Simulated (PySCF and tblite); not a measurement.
Results of a calculation; reference values are marked as such.
Conformer ensemble of C₄H₃F₃O₂, numbered as in [CH3:1][O:2][C:3](=[O:4])[C:5]([F:6])=[C:7]([F:8])[F:9]

Free energies: CAM-B3LYP-D3(BJ)/pcSseg-1 (IEF-PCM, tetrahydrofuran) on GFN2-xTB structures plus GFN2-xTB thermal terms, symmetry and mirror images included. Conformers within 2.5 kcal/mol (GFN2-xTB free energy) were kept, 10 at most. GIAO shieldings: CAM-B3LYP/pcSseg-1 (IEF-PCM, tetrahydrofuran). Couplings: B3LYP/6-31G* with pcJ-1 on H, F (gas phase; spin-dipole term only for pairs with B, N, F, Si or P). Couplings are for ¹H. H–H couplings come out 0.1 to 0.9 Hz lower than with pcJ-1 on all atoms. Shifts are against TMS (¹H), TMS (¹³C) at the same level. Run with PySCF (density fitting) and tblite.

Torsions listed: C1–O2–C3–O4, O2–C3–C5–F6.

```csv
conformer,shape,symmetry,E(GFN2) kcal/mol,E(DFT) kcal/mol,G(298.15 K) kcal/mol,weight %,dipole D
1,"0°, 0°",Cs,0.00,0.00,0.00,60.0,2.07
2,"0°, 180°",Cs,0.75,0.27,0.24,40.0,3.40
```

Weights (%) against temperature:

```tsv
T (K)	1	2	S(mix) cal/mol/K
150	68.4	31.6	1.24
220	63.1	36.9	1.31
273.15	60.8	39.2	1.33
298.15	60.0	40.0	1.34
350	58.6	41.4	1.35
```

Averaged shifts at 298.15 K. ¹H: 4.28 (H1, 3H) ppm. ¹³C: 178.8 (C7), 172.6 (C3), 136.5 (C5), 56.5 (C1) ppm.

Averaged couplings (Hz): ²J(H1,H1) -11.8.

Coordinates of conformer 1 (Å):

```xyz
12

C     0.917    2.076    0.468
O    -0.073    1.184   -0.027
C     0.197   -0.109    0.093
O     1.192   -0.574    0.578
C    -0.919   -0.930   -0.464
F    -1.966   -0.264   -0.974
C    -0.933   -2.267   -0.481
F     0.027   -3.027   -0.015
F    -1.914   -2.999   -0.969
H     0.535    3.078    0.289
H     1.861    1.923   -0.059
H     1.078    1.908    1.535
```

The minima are those of GFN2-xTB; planar forms about aryl–S or allylic bonds may be saddles in DFT. Shifts are unscaled: against experiment ¹³C can be off by 15 ppm or more and ¹H by 0.8 ppm.

Search and properties took 97 s on 1 thread of Arm Neoverse V2 (shared host) (rough), launched as `OMP_NUM_THREADS=1 python ens_run.py task.json out`.


Conformer gaps in pcSseg-1 on xTB geometries can be 2 kcal/mol off for S=O, P=O and other polar bonds.